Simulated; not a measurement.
Reactions of `O[SiH2]C=C[SiH](O)O`.

Isolated molecules relaxed with PBE0-D4/def2-TZVP; ΔE leaves out vibrations. CCSD(T)/CBS adds triple-zeta CCSD(T) − MP2 to the extrapolated MP2 energy (def2 sets, frozen cores). This one scheme is used for every species. Double bonds are as drawn, so ΔE can hold a change between cis and trans. DFT in def2-TZVPP. For Br, Ge outer-core shells are correlated without core-valence functions, which leaves a few kJ/mol of doubt a bond. Scalar relativity is left out up to krypton. One conformer a species, not always the lowest.

```json
{"reaction": "`O[SiH2]/C=C\\[SiH](O)O` + `O[SiH2]F` → `O[SiH2]/C=C\\[SiH](O)F` + `O[SiH2]O`", "CCSD(T)/CBS(def2) (kcal/mol)": "-1.9"}
{"reaction": "`O[SiH2]/C=C\\[SiH](O)O` + `F[Si](F)(Br)Br` → `O[SiH](O)/C=C\\[SiH2]F` + `O[Si](F)(Br)Br`", "CCSD(T)/CBS(def2) (kcal/mol)": "?"}
{"reaction": "`O[SiH2]/C=C\\[SiH](O)O` + H–F → `O[SiH](O)/C=C\\[SiH2]F` + H₂O", "CCSD(T)/CBS(def2) (kcal/mol)": "?"}
{"reaction": "`O[SiH2]/C=C\\[SiH](O)O` + `[SiH3][O][GeH3]` → `O[SiH](O)[O][GeH3]` + `O[SiH2]/C=C/[SiH3]`", "CCSD(T)/CBS(def2) (kcal/mol)": "-6.8"}
{"reaction": "`O[SiH2]/C=C\\[SiH](O)O` + `[SiH3]SS` → `O[SiH2]SS` + `O[SiH](O)/C=C/[SiH3]`", "CCSD(T)/CBS(def2) (kcal/mol)": "-1.2"}
{"reaction": "`O[SiH2]/C=C\\[SiH](O)O` + H₂ → `C=C[SiH2]O` + `O[SiH2]O`", "CCSD(T)/CBS(def2) (kcal/mol)": "-2.5"}
{"reaction": "`O[SiH2]/C=C\\[SiH](O)O` + HCl → `O[SiH](O)/C=C\\[SiH2]Cl` + H₂O", "CCSD(T)/CBS(def2) (kcal/mol)": "?"}
{"reaction": "`O[SiH2]/C=C\\[SiH](O)O` + `C=[CH][GeH3]` → `C=C[SiH2]O` + `O[SiH](O)/C=[CH]\\[GeH3]`", "CCSD(T)/CBS(def2) (kcal/mol)": "1.5"}
{"reaction": "`O[SiH2]/C=C\\[SiH](O)O` + `N[SiH](Cl)Cl` → `O[SiH](O)N[SiH](Cl)Cl` + `C=C[SiH2]O`", "CCSD(T)/CBS(def2) (kcal/mol)": "-17.8"}
{"reaction": "`O[SiH2]/C=C\\[SiH](O)O` + H₂ → `C=C[SiH](O)O` + `O[SiH3]`", "CCSD(T)/CBS(def2) (kcal/mol)": "-3.4"}
```

Question: Fill in the missing values. (Best estimate.)

Answer: The calculation gave: `O[SiH2]/C=C\[SiH](O)O` + `F[Si](F)(Br)Br` → `O[SiH](O)/C=C\[SiH2]F` + `O[Si](F)(Br)Br`: -3.1 kcal/mol; `O[SiH2]/C=C\[SiH](O)O` + H–F → `O[SiH](O)/C=C\[SiH2]F` + H₂O: -10.8 kcal/mol; `O[SiH2]/C=C\[SiH](O)O` + HCl → `O[SiH](O)/C=C\[SiH2]Cl` + H₂O: -2.4 kcal/mol.

Largest T1 diagnostic: 0.012, for `O[SiH2]/C=C\[SiH](O)F`.

Wall-clock times of runs on species here (2 to 15 atoms): PBE0-D4/def2-TZVPP single point (25 runs), 0.05 to 29 s each on 2 to 4 threads, plus one NVIDIA H100 GPU for 7 of the runs; CCSD(T)/def2-TZVPP single point (25 runs), 0.1 s to 4.1 min each on 2 to 4 threads, plus one NVIDIA H100 GPU for 9 of the runs; PBE0-D4/def2-TZVP relaxation (25 runs), 0.15 s to 3 min each on 2 to 4 threads, plus one NVIDIA H100 GPU for 8 of the runs; PBE0-D4/def2-TZVP vibrational analysis (17 runs), 0.15 s to 4 min each on 2 to 4 threads. They ran on various AMD EPYC and Arm Neoverse processors (where recorded). Some hosts and some GPUs were shared, so the times are rough. The program was a development build.
